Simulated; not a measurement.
Isolated molecules relaxed with PBE0-D4/def2-TZVP; ΔE leaves out vibrations. CCSD(T)/CBS is the MP2 limit (def2-TZVPP, def2-QZVPP) plus CCSD(T) − MP2 in def2-TZVPP, frozen cores. Functionals use def2-TZVPP. For Ge outer-core shells are correlated without core-valence functions, which leaves a few kJ/mol of doubt a bond. Scalar relativity is left out up to krypton. Each species was taken in one conformer, which may not be the lowest.

Reaction (formal exchange of groups at a Ge–N bond): `C=C[N]([GeH3])[SiH2]Cl` + `CN[SiH3]` → `[SiH3]N[CH2][GeH3]` + `C=CN[SiH2]Cl`

```tsv
level	ΔE (kJ/mol)	difference from CCSD(T)/CBS
PBE-D4	24.2	-9.4
r2SCAN-D4	27.8	-5.8
PBE0-D4	26.6	-7.0
ωB97X-V	30.5	-3.1
ωB97M-V	29.9	-3.7
B2PLYP	28.7	-4.9
PBE	18.5	-15.1
PBE0	21.6	-12.0
HF/def2-TZVPP	28.9	-4.7
MP2/def2-TZVPP	38.3	4.7
CCSD(T)/def2-TZVPP	34.8	1.2
HF/def2-QZVPP	29.6	-4.0
SCS-MP2/def2-QZVPP	36.9	3.3
HF/CBS(def2)	29.7	-3.9
MP2/CBS(def2)	37.1	3.5
CCSD/CBS(def2)	31.7	-1.9
CCSD(T)/CBS	33.6	0
```

Largest T1 diagnostic among the species: 0.012.

The D4 term adds +9.2 kJ/mol with B3LYP and +5.0 kJ/mol with PBE0; it sums over pairs of atoms, weighted by their polarisabilities, and B3LYP, whose exchange is more repulsive, gets the larger term. In def2-TZVPP, CCSD(T) changes the Hartree–Fock value by +5.9 kJ/mol (the triples alone add +1.9 kJ/mol) and MP2 changes it by +9.4 kJ/mol. From PBE to PBE0 (25 % exact exchange), in def2-TZVPP and without D4, ΔE moves by +3.0 kJ/mol.

B3LYP here is the variant with VWN-RPA as its local correlation; programs differ in this.

CCSD(T)/CBS has its own doubt, a few kJ/mol and more with outer-core shells, so smaller differences from it don't rank the levels.

Wall times of runs on species here (10 to 14 atoms): PBE-D4/def2-TZVPP single point (4 runs), 3.4 to 7 s each on 2 to 4 threads, plus one NVIDIA H100 GPU for one of the runs; PBE0-D4/def2-TZVP vibrational analysis (3 runs), 85 s to 2.8 min each on 2 to 4 threads. They ran on AMD EPYC 7R13 or Arm Neoverse V1 (where recorded). Some hosts and some GPUs were shared, and the program was a development build.
